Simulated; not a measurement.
Species: Th51+. Configuration: [Kr] 4d3 (the NIST ground configuration).

Method: Dirac Kohn-Sham, exchange-only PBE, spin-unpolarised, spherical densities, finite nucleus; open shells fill j = l - 1/2 first; Fermi nuclear charge, rms radius 5.7848 fm; computed with a radial shooting solver on a logarithmic mesh with Libxc functionals.

Energy parts (eV):
| part | energy |
|---|---|
| total | -670105.26 |
| kinetic | 821030.03 |
| electron-nucleus | -1614403.77 |
| Hartree | 132775.10 |
| exchange | -9506.62 |

Orbitals (lengths in bohr, moments of r in powers of bohr; <r^-3> diverges for s and p1/2):
| orbital | occ. | eigenvalue (eV) | <r^4> | <r^-3> |
|---|---|---|---|---|
| 1s1/2 | 2 | -112307.7 | 2.205e-07 | - |
| 2s1/2 | 2 | -22953.47 | 0.00003014 | - |
| 2p1/2 | 2 | -22235.12 | 0.00001732 | - |
| 2p3/2 | 4 | -18799.24 | 0.00003153 | 32670 |
| 3s1/2 | 2 | -7641.472 | 0.001021 | - |
| 3p1/2 | 2 | -7319.715 | 0.0008632 | - |
| 3p3/2 | 4 | -6510.675 | 0.001311 | 8292 |
| 3d3/2 | 4 | -6003.245 | 0.0008199 | 1471 |
| 3d5/2 | 6 | -5835.735 | 0.0009239 | 1148 |
| 4s1/2 | 2 | -3531.455 | 0.01518 | - |
| 4p1/2 | 2 | -3388.098 | 0.01473 | - |
| 4p3/2 | 4 | -3124.213 | 0.02011 | 2801 |
| 4d3/2 | 3 | -2902.466 | 0.01811 | 493.5 |
| 4d5/2 | 0 | -2847.914 | 0.01963 | 380.1 |

The highest occupied level is 4d3/2 at -2902.5 eV. The electron density at the nucleus is 5.219e+06 e/bohr^3. The density falls to 0.001 e/bohr^3 at r = 0.86 bohr.

Timing: the calculation behind this took 0.08 s of wall time on one thread (processor not recorded).
